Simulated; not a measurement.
Q: Np LXVIII, configuration [Ar] 3d8 (the NIST ground configuration). Calculated with a radial shooting solver on a logarithmic mesh with Libxc functionals: scalar-relativistic Kohn-Sham, BP86, spin-polarised, spherical densities, finite nucleus; open shells are filled with parallel spins first (spin-orbit coupling, left out, can overturn this in heavy ions); Fermi nuclear charge, rms radius 5.7436 fm. Some entries of the table are withheld. Estimate them.

| orbital | occ. | eigenvalue (hartree) | <r> (bohr) |
|---|---|---|---|
| 1s up | 1 | -4546.185 | 0.01344 |
| 1s down | 1 | -4546.179 | 0.01344 |
| 2s up | 1 | -989.3422 | 0.05622 |
| 2s down | 1 | -988.9534 | 0.05621 |
| 2p up | 3 | -848.6172 | 0.05246 |
| 2p down | 3 | -848.2815 | 0.05244 |
| 3s up | 1 | (1) | (2) |
| 3s down | 1 | (3) | (4) |
| 3p up | 3 | (5) | 0.1445 |
| 3p down | 3 | (6) | 0.1446 |
| 3d up | 5 | -292.9808 | 0.1302 |
| 3d down | 3 | -292.3990 | 0.1303 |

A: 
(1) 3s up eigenvalue (hartree): -363.9726
(2) 3s up <r> (bohr): 0.1416
(3) 3s down eigenvalue (hartree): -363.4892
(4) 3s down <r> (bohr): 0.1416
(5) 3p up eigenvalue (hartree): -324.2549
(6) 3p down eigenvalue (hartree): -323.7878

Timing: the run behind this needed 0.13 s of wall time on one thread (processor not recorded).
